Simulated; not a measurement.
Reactions of BH₅P₂S, SMILES `PBSP`.

Computed with an electronic-structure code on PBE0-D4/def2-TZVP structures; ΔE is electronic, products minus reactants. CCSD(T)/CBS is the MP2 limit (def2-TZVPP, def2-QZVPP) plus CCSD(T) − MP2 in def2-TZVPP, frozen cores. This one scheme is used for every species, atoms too. Functionals use def2-TZVPP. No spin–orbit coupling; open shells (•) take unrestricted orbitals. Spin–orbit coupling would lower the free atoms: a little for B, S. Bonds to Se are less sure, by a few kJ/mol each and by 10 to 20 or more in all where they break to atoms, as the def2 sets lack core-valence functions. Scalar relativity is left out up to krypton. Each species was taken in one conformer, which may not be the lowest.

| reaction | PBE0-D4 (kJ/mol) | LDA (SPW92) (kJ/mol) | CCSD(T)/CBS(def2) (kJ/mol) |
| --- | --- | --- | --- |
| `PBSP` + `NCS` → `NCSP` + `PBS` | -27 | -32 | -23 |
| `PBSP` + `C#CC=[Se]` → `C#CBP` + `PSC=[Se]` | 35 | 33 | 35 |
| `PBSP` + H₂S → `PBS` + `PS` | -2 | -2 | 0 |
| `PBSP` → B• + 5 H• + 2 P• + S• | 2687 | 3082 | 2660 |
| `PBSP` + CH₃SH → `CSP` + `PBS` | -7 | -9 | -6 |
| `PBSP` + CH₄ → `CBP` + `PS` | 90 | 90 | 89 |
| `PBSP` + `N[SiH3]` → `[SiH3]NP` + `PBS` | 23 | 21 | 19 |
| `PBSP` + PH₃ → `PP` + `PBS` | 0 | 0 | 2 |
| `PBSP` + `C#C` → `C#CBP` + `PS` | 30 | 29 | 35 |
| `PBSP` + `OCS` → `PBS` + `OCSP` | -17 | -22 | -15 |

Largest T1 diagnostic: 0.017, for `C#CBP`.

Wall times of runs on species here (3 to 10 atoms): PBE0-D4/def2-TZVPP single point (20 runs), 0.25 to 7 s each; PBE0-D4/def2-TZVP vibrational analysis (20 runs), 1.7 s to 4.5 min each. They ran on 2 to 4 threads of various Arm Neoverse and Intel Xeon processors (where recorded). Some hosts were shared with other jobs. The program was a development build.
